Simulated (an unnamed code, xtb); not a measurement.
C4H5Br: 11 structures ranked

11 gas-phase structures of C4H5Br, from a drawn sample of its isomers (lower ones may exist). Each was relaxed with GFN2-xTB:

A. `C=C1C[C@@H]1Br`, a singlet
B. `C=C/C=C/Br`, a singlet
C. `C[C@@H]1C=C1Br`, a singlet
D. `C=C/C=C\Br`, a singlet
E. `C#C[C@H](C)Br`, a singlet
F. `BrC1=CCC1`, a singlet
G. `Br[C@@H]1[C@H]2C[C@@H]12`, a singlet
H. `BrC=C1CC1`, a singlet
I. `C=C=CCBr`, a singlet
J. `C=CC(=C)Br`, a singlet
K. `Br[C@]12C[C@H]1C2`, a singlet

**Question.** Make a reasoned guess at their ranking by r2SCAN-D4/def2-SVP//GFN2-xTB single-point energy.

**Answer.** Calculated order at r2SCAN-D4/def2-SVP//GFN2-xTB: D (0.000), B (0.019), J (0.028), F (0.289), I (0.574), H (0.660), A (0.764), E (0.835), G (0.948), K (1.003), C (1.359) eV. Less than 1 kcal/mol parts D and B; B and J, so the order within those pairs means little.

Energies above the lowest of each column, in eV; the last columns are at r2SCAN-D4/def2-SVP geometries and were run for some of them only (a dash: not run or not comparable):

```json
{"structure": "D", "GFN2-xTB": "0.208", "HF/STO-3G": "0.724", "r2SCAN-D4/def2-SVP//GFN2-xTB": "0.000", "r2SCAN-D4/def2-SVP": "0.000", "CCSD(T)/def2-SVP + ΔMP2/def2-TZVPP": "0.019"}
{"structure": "B", "GFN2-xTB": "0.189", "HF/STO-3G": "0.712", "r2SCAN-D4/def2-SVP//GFN2-xTB": "0.019", "r2SCAN-D4/def2-SVP": "0.020", "CCSD(T)/def2-SVP + ΔMP2/def2-TZVPP": "0.032"}
{"structure": "J", "GFN2-xTB": "0.229", "HF/STO-3G": "0.785", "r2SCAN-D4/def2-SVP//GFN2-xTB": "0.028", "r2SCAN-D4/def2-SVP": "0.025", "CCSD(T)/def2-SVP + ΔMP2/def2-TZVPP": "0.000"}
{"structure": "F", "GFN2-xTB": "0.000", "HF/STO-3G": "0.000", "r2SCAN-D4/def2-SVP//GFN2-xTB": "0.289", "r2SCAN-D4/def2-SVP": "0.295", "CCSD(T)/def2-SVP + ΔMP2/def2-TZVPP": "0.393"}
{"structure": "I", "GFN2-xTB": "0.630", "HF/STO-3G": "1.322", "r2SCAN-D4/def2-SVP//GFN2-xTB": "0.574", "r2SCAN-D4/def2-SVP": "0.577", "CCSD(T)/def2-SVP + ΔMP2/def2-TZVPP": "–"}
{"structure": "H", "GFN2-xTB": "0.328", "HF/STO-3G": "0.913", "r2SCAN-D4/def2-SVP//GFN2-xTB": "0.660", "r2SCAN-D4/def2-SVP": "0.668", "CCSD(T)/def2-SVP + ΔMP2/def2-TZVPP": "–"}
{"structure": "A", "GFN2-xTB": "0.466", "HF/STO-3G": "1.087", "r2SCAN-D4/def2-SVP//GFN2-xTB": "0.764", "r2SCAN-D4/def2-SVP": "–", "CCSD(T)/def2-SVP + ΔMP2/def2-TZVPP": "–"}
{"structure": "E", "GFN2-xTB": "0.552", "HF/STO-3G": "0.894", "r2SCAN-D4/def2-SVP//GFN2-xTB": "0.835", "r2SCAN-D4/def2-SVP": "–", "CCSD(T)/def2-SVP + ΔMP2/def2-TZVPP": "–"}
{"structure": "G", "GFN2-xTB": "0.720", "HF/STO-3G": "1.346", "r2SCAN-D4/def2-SVP//GFN2-xTB": "0.948", "r2SCAN-D4/def2-SVP": "–", "CCSD(T)/def2-SVP + ΔMP2/def2-TZVPP": "–"}
{"structure": "K", "GFN2-xTB": "0.775", "HF/STO-3G": "1.206", "r2SCAN-D4/def2-SVP//GFN2-xTB": "1.003", "r2SCAN-D4/def2-SVP": "–", "CCSD(T)/def2-SVP + ΔMP2/def2-TZVPP": "–"}
{"structure": "C", "GFN2-xTB": "1.226", "HF/STO-3G": "1.513", "r2SCAN-D4/def2-SVP//GFN2-xTB": "1.359", "r2SCAN-D4/def2-SVP": "–", "CCSD(T)/def2-SVP + ΔMP2/def2-TZVPP": "–"}
```

CCSD(T)/def2-SVP + ΔMP2/def2-TZVPP puts J lowest of those it was run on, with B and D within 1 kcal/mol; GFN2-xTB picks F, HF/STO-3G picks F. CCSD(T)/def2-SVP + ΔMP2/def2-TZVPP orders those it was run on as J (0.000), D (0.019), B (0.032), F (0.393) eV. Less than 1 kcal/mol parts J and D; D and B, so the order within those pairs means little. Flexible structures stand in one conformer each, not always the lowest. Frequencies (GFN2-xTB) were run for B, D, F, J alone. ΔMP2 is the change of the MP2 energy from the smaller to the larger basis.

Over these structures GFN2-xTB departs from r2SCAN-D4/def2-SVP//GFN2-xTB by 0.192 eV on average once a common shift is removed. The r2SCAN-D4/def2-SVP//GFN2-xTB energy: about 2.2 s on a shared host (unnamed code, xtb 6.7.1).

Hardware used for the timed runs behind this: 2 threads of Intel Xeon at 2.7 GHz. The machines were shared, and the unnamed code was a development build.
